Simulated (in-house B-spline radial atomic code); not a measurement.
Ionisation energies along the 6-electron series, configuration [He] 2s2 2p2, as differences of self-consistent energies. NIST's values go from ground level to ground level; the uncertainty of those that are theory runs from under 0.1 % in few-electron ions to several per cent in heavy many-electron ones. Computed with an all-electron radial atomic-structure program (B-spline basis): non-relativistic Hartree-Fock, average of the configuration, point nuclei.

This level leaves out relativity, spin-orbit splitting included, which matters for heavy ions.

```json
{"ion": "At79+", "configuration after": "[He] 2s2 2p1", "ionisation energy (eV)": "22443.4", "IE/(q+1)² (eV)": "3.5068", "-ε less Coulomb ΔSCF (eV)": "1.1572", "tabulated value (eV)": "25580", "computed minus tabulated (eV)": "-3137"}
{"ion": "Rn80+", "configuration after": "[He] 2s2 2p1", "ionisation energy (eV)": "?", "IE/(q+1)² (eV)": "?", "-ε less Coulomb ΔSCF (eV)": "?", "tabulated value (eV)": "?", "computed minus tabulated (eV)": "?"}
{"ion": "Fr81+", "configuration after": "[He] 2s2 2p1", "ionisation energy (eV)": "23562.4", "IE/(q+1)² (eV)": "3.5042", "-ε less Coulomb ΔSCF (eV)": "1.1574", "tabulated value (eV)": "27060", "computed minus tabulated (eV)": "-3498"}
{"ion": "Ra82+", "configuration after": "[He] 2s2 2p1", "ionisation energy (eV)": "24132.2", "IE/(q+1)² (eV)": "3.503", "-ε less Coulomb ΔSCF (eV)": "1.1574", "tabulated value (eV)": "27830", "computed minus tabulated (eV)": "-3698"}
{"ion": "Ac83+", "configuration after": "[He] 2s2 2p1", "ionisation energy (eV)": "?", "IE/(q+1)² (eV)": "?", "-ε less Coulomb ΔSCF (eV)": "?", "tabulated value (eV)": "?", "computed minus tabulated (eV)": "?"}
{"ion": "Th84+", "configuration after": "[He] 2s2 2p1", "ionisation energy (eV)": "25292.0", "IE/(q+1)² (eV)": "3.5006", "-ε less Coulomb ΔSCF (eV)": "1.1575", "tabulated value (eV)": "29410", "computed minus tabulated (eV)": "-4118"}
{"ion": "Pa85+", "configuration after": "[He] 2s2 2p1", "ionisation energy (eV)": "25882.1", "IE/(q+1)² (eV)": "3.4995", "-ε less Coulomb ΔSCF (eV)": "1.1576", "tabulated value (eV)": "30230", "computed minus tabulated (eV)": "-4348"}
{"ion": "U86+", "configuration after": "[He] 2s2 2p1", "ionisation energy (eV)": "26479.1", "IE/(q+1)² (eV)": "3.4984", "-ε less Coulomb ΔSCF (eV)": "1.1576", "tabulated value (eV)": "31060", "computed minus tabulated (eV)": "-4581"}
{"ion": "Np87+", "configuration after": "[He] 2s2 2p1", "ionisation energy (eV)": "27082.8", "IE/(q+1)² (eV)": "3.4973", "-ε less Coulomb ΔSCF (eV)": "1.1577", "tabulated value (eV)": "31910", "computed minus tabulated (eV)": "-4827"}
```

Task: Fill in the row of Rn80+.

Result: ionisation energy (eV): 22999.5; IE/(q+1)² (eV): 3.5055; -ε less Coulomb ΔSCF (eV): 1.1573; tabulated value (eV): 26310; computed minus tabulated (eV): -3310.

Task: Fill in the row of Ac83+.

Result: ionisation energy (eV): 24708.7; IE/(q+1)² (eV): 3.5018; -ε less Coulomb ΔSCF (eV): 1.1575; tabulated value (eV): 28610; computed minus tabulated (eV): -3901.

Cost: 18 timed runs behind this took 0.02 to 0.08 s of wall time each (median 0.03 s), on one thread (processor not recorded).
